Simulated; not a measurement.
Re+, configuration [Xe] 4f14 5d5 6s1 (the NIST ground configuration).

All-electron calculation, Dirac Kohn-Sham, SOGGA, spin-unpolarised, spherical densities, point nucleus; open shells fill j = l - 1/2 first. Program: a radial shooting solver on a logarithmic mesh with Libxc functionals.

Energy parts (hartree):
| part | energy |
|---|---|
| total | -16712.0598 |
| kinetic | 18902.9684 |
| electron-nucleus | -41800.9770 |
| Hartree | 6513.1934 |
| exchange-correlation | -327.2445 |

Orbitals (lengths in bohr, moments of r in powers of bohr):
orbital  occ.  eigenvalue (hartree)   <1/r>  small-component weight
1s1/2       2             -2629.193   88.78                8.02e-02
2s1/2       2             -455.7480   21.64                1.82e-02
2p1/2       2             -436.0873   21.60                1.83e-02
2p3/2       4             -383.2032   18.04                1.65e-02
3s1/2       2             -105.6989   7.943                6.01e-03
3p1/2       2             -96.92907   7.857                5.96e-03
3p3/2       4             -85.44553   6.934                5.43e-03
3d3/2       4             -70.72341   6.830                5.32e-03
3d5/2       6             -68.23038   6.613                5.17e-03
4s1/2       2             -22.25469   3.343                1.99e-03
4p1/2       2             -18.59819   3.233                1.90e-03
4p3/2       4             -15.91617   2.911                1.70e-03
4d3/2       4              -9.91559   2.699                1.50e-03
4d5/2       6              -9.42011   2.622                1.45e-03
4f5/2       6              -1.86592   2.180                1.05e-03
4f7/2       8              -1.77363   2.148                1.03e-03
5s1/2       2              -3.39247   1.306                4.56e-04
5p1/2       2              -2.28831   1.175                3.78e-04
5p3/2       4              -1.88518   1.060                3.21e-04
5d3/2       4              -0.48490  0.7210                1.52e-04
5d5/2       1              -0.45112  0.6931                1.41e-04
6s1/2       1              -0.45924  0.4427                6.12e-05
6p1/2       0              -0.27244  0.3495                3.78e-05
6p3/2       0              -0.24061  0.3187                3.21e-05

The highest occupied level is 5d5/2 at -12.275 eV. The density falls to 0.001 e/bohr^3 at r = 4.22 bohr. Summed over all electrons, <r^2> = 53.21 bohr^2, which gives a Langevin (diamagnetic) susceptibility term of -42.1 x 10^-6 cm^3/mol.

Timing: the calculation behind this took 0.27 s of wall time on one thread (processor not recorded).
